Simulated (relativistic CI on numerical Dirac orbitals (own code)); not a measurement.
## Calculated levels, Fm59+

These numbers are calculated, not measured: Dirac-Coulomb-Breit CI, orbitals from a KLI potential per configuration, QED by a radiative potential, unscaled Slater integrals (own radial code, finite nucleus).

Configuration list (outside the closed core [Ar] 3d10): 4s²4p⁶4d⁵, 4s²4p⁶4d⁴4f, 4s²4p⁵4d⁶, 4s4p⁶4d⁵4f, 4p⁶4d⁷, 4p⁵4d⁸, 4s²4p⁶4d³5s², 4s²4p⁶4d²4f5s², 4s4p⁶4d³4f5s². Double excitations out of closed p, d and f shells are left out; levels of such configurations are missing from the list, as are those of other unlisted configurations, and high levels can miss mixing partners.

The lowest level is 4s²4p⁶4d⁵ ²D5/2, with 28 % of that term; Hund's rules for 4s²4p⁶4d⁵ give ⁶S with J = 5/2, of which the calculation keeps J, while another term leads.

```tsv
No.	Configuration	Term	J	E (cm⁻¹)	%	Lifetime (s)	jj configuration (%)
1	4s²4p⁶4d⁵	²D	5/2	0	28		4d5/2 (99)
2	4s²4p⁶4d⁵	⁶S	5/2	640294	30	1.31e-07	4d3/2^3 4d5/2^2 (99)
3	4s²4p⁶4d⁵	⁴G	7/2	698671	29	2.96e-07	4d3/2^3 4d5/2^2 (100)
4	4s²4p⁶4d⁵	⁴D	3/2	708280	37	1.44e-07	4d3/2^3 4d5/2^2 (100)
5	4s²4p⁶4d⁵	²H	11/2	708750	47		4d3/2^3 4d5/2^2 (100)
6	4s²4p⁶4d⁵	²G	9/2	736597	37	1.77e-04	4d3/2^3 4d5/2^2 (99)
7	4s²4p⁶4d⁵	²D	5/2	757667	41	1.05e-05	4d3/2^3 4d5/2^2 (99)
8	4s²4p⁶4d⁵	²F	7/2	777604	40	6.98e-06	4d3/2^3 4d5/2^2 (100)
9	4s²4p⁶4d⁵	²S	1/2	782465	37	4.33e-05	4d3/2^3 4d5/2^2 (98)
10	4s²4p⁶4d⁵	²D	3/2	873844	67	2.48e-06	4d3/2^3 4d5/2^2 (98)
11	4s²4p⁶4d⁵	⁶S	5/2	1331474	40	7.05e-08	4d3/2^2 4d5/2^3 (98)
12	4s²4p⁶4d⁵	⁴D	7/2	1380157	52	1.20e-07	4d3/2^2 4d5/2^3 (100)
13	4s²4p⁶4d⁵	⁴G	11/2	1384768	51	1.80e-07	4d3/2^2 4d5/2^3 (100)
14	4s²4p⁶4d⁵	⁴G	9/2	1393928	66	1.80e-07	4d3/2^2 4d5/2^3 (99)
15	4s²4p⁶4d⁵	²I	13/2	1414231	100	9.24e-07	4d3/2^2 4d5/2^3 (100)
16	4s²4p⁶4d⁵	⁴D	1/2	1417079	79	9.60e-08	4d3/2^2 4d5/2^3 (100)
17	4s²4p⁶4d⁵	⁴P	3/2	1425367	54	7.66e-08	4d3/2^2 4d5/2^3 (99)
18	4s²4p⁶4d⁵	²F	5/2	1430464	42	1.32e-07	4d3/2^2 4d5/2^3 (99)
19	4s²4p⁶4d⁵	²H	9/2	1459223	53	1.23e-07	4d3/2^2 4d5/2^3 (100)
20	4s²4p⁶4d⁵	²G	7/2	1472463	61	3.77e-07	4d3/2^2 4d5/2^3 (100)
21	4s²4p⁶4d⁵	⁴F	5/2	1479158	66	1.10e-07	4d3/2^2 4d5/2^3 (100)
22	4s²4p⁶4d⁵	²D	3/2	1481553	81	2.87e-07	4d3/2^2 4d5/2^3 (98)
23	4s²4p⁶4d⁵	⁴P	1/2	1513711	51	1.61e-07	4d3/2^2 4d5/2^3 (96)
24	4s²4p⁶4d⁵	²G	7/2	1516425	49	2.33e-07	4d3/2^2 4d5/2^3 (99)
25	4s²4p⁶4d⁵	²G	9/2	1560466	82	4.30e-07	4d3/2^2 4d5/2^3 (100)
26	4s²4p⁶4d⁵	²P	3/2	1633553	74	4.13e-07	4d3/2^2 4d5/2^3 (99)
27	4s²4p⁶4d⁵	²D	5/2	1658192	83	2.77e-07	4d3/2^2 4d5/2^3 (99)
28	4s²4p⁶4d⁵	⁴P	5/2	2082163	33	5.02e-08	4d3/2 4d5/2^4 (99)
29	4s²4p⁶4d⁵	²F	7/2	2132811	28	7.20e-08	4d3/2 4d5/2^4 (100)
30	4s²4p⁶4d⁵	²H	11/2	2143176	53	9.52e-08	4d3/2 4d5/2^4 (100)
31	4s²4p⁶4d⁵	⁴D	3/2	2145194	33	5.82e-08	4d3/2 4d5/2^4 (100)
32	4s²4p⁶4d⁵	²G	9/2	2175548	48	1.01e-07	4d3/2 4d5/2^4 (99)
33	4s²4p⁶4d⁵	²D	5/2	2199759	54	9.43e-08	4d3/2 4d5/2^4 (99)
34	4s²4p⁶4d⁵	²G	7/2	2215667	47	1.00e-07	4d3/2 4d5/2^4 (99)
35	4s²4p⁶4d⁵	²S	1/2	2243848	40	9.91e-08	4d3/2 4d5/2^4 (98)
36	4s²4p⁶4d⁵	²D	3/2	2329724	73	8.49e-08	4d3/2 4d5/2^4 (99)
37	4d⁴(3P)4f	⁴G°	5/2	2477316	29	1.70e-10	4d3/2^4 4f5/2 (98)
38	4d⁴(1S)4f	²F°	7/2	2730429	14	1.59e-11	4d3/2^4 4f7/2 (72)
39	4p⁵4d⁶(3F)	⁴G°	11/2	2798851	43	4.02e-11	4p3/2^3 4d5/2^2 (97)
40	4p⁵4d⁶(1D)	²D°	5/2	2837589	31	3.64e-11	4p3/2^3 4d5/2^2 (97)
41	4p⁵4d⁶(3F)	⁴F°	9/2	2859219	39	3.63e-11	4p3/2^3 4d5/2^2 (97)
42	4s²4p⁶4d⁵	²D	5/2	2875243	34	4.54e-08	4d5/2^5 (99)
43	4p⁵4d⁶(3P)	⁴D°	7/2	2887780	29	3.55e-12	4p3/2^3 4d5/2^2 (72)
44	4p⁵4d⁶(1D)	²P°	1/2	2909203	42	3.69e-11	4p3/2^3 4d5/2^2 (97)
45	4p⁵4d⁶(3F)	⁴D°	7/2	2969503	27	3.37e-12	4p3/2^3 4d5/2^2 (84)
```

Energies count from the lowest computed level; ° marks odd parity; lifetimes are radiative, by E1, M1, E2, M2, E3 decay to levels of this space only; some are left blank where a channel outside the calculation adds to the decay or the decay crosses a small, uncertain gap. Percentages are summed over parent terms; the parents shown are those of the largest component, closed shells are left out there. Filled j subshells are mostly left out of the jj labels.

The mean weight of the leading LS term, summed over parents, in these 45 levels is 48 %, and that of the leading jj configuration (from the same eigenvectors) 97 %, so jj coupling describes them better and the LS labels are nominal.

At this charge energies of transitions that change n are usually good to better than 1 %, and those within a shell (Δn = 0) to a few per cent.

LS names give the leading component of a level, which can be under half, so a name can repeat, a term be missing and a line seem to break the LS rules.

The run behind this needed 0.86 s of wall time on one thread of Intel Xeon 6975P-C (Granite Rapids). The host was shared with other jobs.
